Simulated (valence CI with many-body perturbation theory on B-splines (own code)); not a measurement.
Ra⁴⁸⁺: what each term of the Hamiltonian does

Calculated by relativistic CI+MBPT: four valence electrons over a frozen Dirac-Fock core [Kr], radial functions for each j: 9 s, 9 p, 10 d, 8 f, 5 g, 3 h, 1 i, with the one-electron correlation potential Σ1 (screened to all orders), the two-electron term Σ2, the three-electron term Σ3, Breit, model QED; selected single and double excitations, second order for the rest (own B-spline code, finite nucleus).

No measured spectrum was set against this ion. As an estimate, large intervals hold to a few tenths of a per cent, small ones and those within an open d or f shell to about a per cent. The list stops below the first excitations out of the core. Only levels of the ground parity were solved; by the run's estimate the other parity begins above the list, which can be wrong where configurations are misplaced.

Each rung adds one term. CI alone is the Dirac-Coulomb CI over the frozen core; QED comes last and gives the full result, which names the levels. Energies are above (4d3/2^4) J=0 on the same rung, in eV.

Levels are named by their leading jj configuration (3d3/2^4 stands for four electrons in 3d with j = 3/2), which in mixed levels can hold well under half, so a name can repeat and another be missing. Letters in brackets count levels of one name in rising energy.

```
                    Level  CI alone    + Σ1    + Σ2    + Σ3  + Breit    Full
      (4d3/2^3 4d5/2) J=1     41.79   41.95   42.05   42.13    41.31   41.42
      (4d3/2^3 4d5/2) J=4     48.93   49.09   48.80   48.76    47.67   47.78
      (4d3/2^3 4d5/2) J=2     50.05   50.21   50.02   50.03    49.07   49.19
      (4d3/2^3 4d5/2) J=3     51.79   51.94   51.61   51.57    50.60   50.71
(4d3/2^2 4d5/2^2) J=2 [a]     88.20   88.50   88.59   88.66    87.01   87.24
(4d3/2^2 4d5/2^2) J=0 [a]     88.08   88.38   88.65   88.65    87.04   87.27
(4d3/2^2 4d5/2^2) J=4 [a]     90.43   90.73   90.65   90.70    88.83   89.06
(4d3/2^2 4d5/2^2) J=3 [a]     91.02   91.32   91.22   91.23    89.47   89.70
    (4d3/2^2 4d5/2^2) J=5     93.76   94.06   93.71   93.69    91.69   91.92
    (4d3/2^2 4d5/2^2) J=6     95.91   96.21   95.70   95.69    93.51   93.74
    (4d3/2^2 4d5/2^2) J=1     95.44   95.74   95.64   95.62    93.91   94.14
(4d3/2^2 4d5/2^2) J=3 [b]     97.27   97.57   97.25   97.19    95.37   95.60
(4d3/2^2 4d5/2^2) J=4 [b]     98.21   98.52   98.16   98.01    96.05   96.28
(4d3/2^2 4d5/2^2) J=2 [b]     98.52   98.83   98.57   98.52    96.71   96.94
(4d3/2^2 4d5/2^2) J=2 [c]    104.38  104.68  104.72  104.61   102.92  103.14
(4d3/2^2 4d5/2^2) J=4 [c]    107.45  107.76  107.27  107.15   105.31  105.54
(4d3/2^2 4d5/2^2) J=2 [d]    113.57  113.88  113.49  113.26   111.55  111.79
(4d3/2^2 4d5/2^2) J=0 [b]    121.54  121.85  121.71  121.44   119.84  120.08
  (4d3/2 4d5/2^3) J=4 [a]    136.69  137.14  137.28  137.26   134.64  134.98
  (4d3/2 4d5/2^3) J=3 [a]    137.02  137.47  137.68  137.64   135.12  135.46
  (4d3/2 4d5/2^3) J=1 [a]    139.36  139.81  140.12  140.03   137.59  137.94
      (4d3/2 4d5/2^3) J=5    141.17  141.63  141.49  141.43   138.63  138.97
      (4d3/2 4d5/2^3) J=6    141.94  142.40  142.12  142.08   139.14  139.49
  (4d3/2 4d5/2^3) J=2 [a]    144.40  144.85  144.97  144.91   142.35  142.69
  (4d3/2 4d5/2^3) J=3 [b]    145.79  146.24  146.18  146.01   143.38  143.72
      (4d3/2 4d5/2^3) J=0    149.43  149.87  149.72  149.29   146.76  147.10
  (4d3/2 4d5/2^3) J=1 [b]    152.51  152.96  152.93  152.74   150.33  150.67
  (4d3/2 4d5/2^3) J=3 [c]    152.97  153.43  153.30  153.10   150.54  150.88
  (4d3/2 4d5/2^3) J=4 [b]    153.58  154.03  153.92  153.70   151.05  151.39
  (4d3/2 4d5/2^3) J=2 [b]    155.06  155.51  155.32  155.03   152.52  152.86
```

How does the ionisation energy move along the ladder, and which term matters most?

CI alone 2660.2, + Σ1 2663.2, + Σ2 2665.9, + Σ3 2665.8, + Breit 2663.6, + QED 2663.7 eV. The largest step is Σ1, 3.0 eV. NIST lists 2662 ± 4 eV (theoretical).

The run behind this took 2.2 min of wall time on one thread of Arm Neoverse V1. The host was shared with other jobs.
